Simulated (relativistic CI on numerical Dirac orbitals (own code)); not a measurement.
Forbidden transitions in Rg²³⁺

Calculated at this level of theory: Dirac-Coulomb-Breit CI, separate exchange-only KLI orbitals for each configuration, model QED, unscaled Slater integrals (own radial code, finite nucleus).

Configurations in the expansion (outside the closed core [Kr] 4d10 4f14 5p6 5d10): 5s2 5f8 6s2, 5s2 5f10, 5s2 5f9 6s, 5s2 5f8 6s 6p, 5s2 5f6 6s2 6p2, 5s2 5f7 6s2 7s, 5s 5f9 6s2, 5f10 6s2. The list is cut by size and lacks configurations that can hold low levels.

```
λ vac (nm)                  Lower                  Upper  Type   A (s⁻¹)  E lower (cm⁻¹)  E upper (cm⁻¹)
    133.16   5s2 5f8 6s2 5G_6 [1]  5s2 5f8 6s2 5G_5 [16]    M1  1.49e+03             0.0         75097.4
    133.63   5s2 5f8 6s2 3P_2 [3]  5s2 5f8 6s2 3P_2 [31]    M1  1.17e+03         23644.1         98479.5
    146.62   5s2 5f8 6s2 7F_5 [4]  5s2 5f8 6s2 3G_5 [33]    M1  1.05e+03         34621.0        102826.3
    146.89   5s2 5f8 6s2 5G_6 [1]  5s2 5f8 6s2 5H_5 [12]    M1  1.75e+03             0.0         68079.1
    146.95   5s2 5f8 6s2 5D_4 [2]  5s2 5f8 6s2 5G_5 [16]    M1  1.12e+03          7048.7         75097.4
    153.35   5s2 5f8 6s2 5D_4 [2]  5s2 5f8 6s2 5G_3 [14]    M1  9.30e+02          7048.7         72257.4
    161.97   5s2 5f8 6s2 5G_6 [1]  5s2 5f8 6s2 3I_7 [11]    M1  9.81e+02             0.0         61740.6
    168.87   5s2 5f8 6s2 7F_5 [4]  5s2 5f8 6s2 3H_5 [27]    M1  1.89e+03         34621.0         93836.5
    174.07   5s2 5f8 6s2 7F_3 [5]  5s2 5f8 6s2 3P_2 [31]    M1  1.46e+03         41031.5         98479.5
    187.13   5s2 5f8 6s2 7F_6 [7]  5s2 5f8 6s2 3H_6 [30]    M1  2.59e+03         42957.6         96396.1
    196.55   5s2 5f8 6s2 7F_6 [7]  5s2 5f8 6s2 3H_5 [27]    M1  1.16e+03         42957.6         93836.5
    206.28   5s2 5f8 6s2 5D_4 [2]   5s2 5f8 6s2 3H_4 [9]    M1  2.54e+03          7048.7         55526.4
    215.36   5s2 5f8 6s2 7F_6 [7]  5s2 5f8 6s2 3H_6 [24]    M1  2.60e+03         42957.6         89391.7
    226.52   5s2 5f8 6s2 7F_5 [4]  5s2 5f8 6s2 7F_4 [19]    M1  4.08e+03         34621.0         78768.2
    232.79   5s2 5f8 6s2 5G_6 [1]   5s2 5f8 6s2 7F_6 [7]    M1  2.68e+03             0.0         42957.6
    239.68  5s2 5f8 6s2 3I_7 [11]  5s2 5f8 6s2 5H_7 [34]    M1  1.41e+03         61740.6        103463.7
    244.65   5s2 5f8 6s2 7F_3 [5]  5s2 5f8 6s2 7F_2 [21]    M1  3.04e+03         41031.5         81906.2
    273.44  5s2 5f8 6s2 5K_9 [15]  5s2 5f8 6s2 5L_8 [35]    M1  9.02e+02         72420.1        108990.7
    288.84   5s2 5f8 6s2 5G_6 [1]   5s2 5f8 6s2 7F_5 [4]    M1  1.27e+03             0.0         34621.0
    294.27   5s2 5f8 6s2 5D_4 [2]   5s2 5f8 6s2 7F_3 [5]    M1  1.74e+03          7048.7         41031.5
```

Terms are leading LS components. Brackets give the number of a level in order of energy, since labels repeat. The list gives strong lines, with weight on those to low levels, among the lowest 400 of 9554 levels, so that lines to higher ones, which can be the strongest, are missing. Levels whose partners in the same complex of configurations lie outside the list can be far off, and so can their lines. Rates are taken at the computed energies, electric ones in the length gauge.

At this charge energies of transitions that change n are usually good to better than 1 %, and those within a shell (Δn = 0) to a few per cent. Terms inside the open d or f shell come out 10 to 20 % too wide with unscaled integrals.

LS names give the leading component of a level, which can be under half, so a name can repeat, a term be missing and a line seem to break the LS rules.

Run time: the run behind this needed 21 s (wall time) on one thread (processor not recorded).
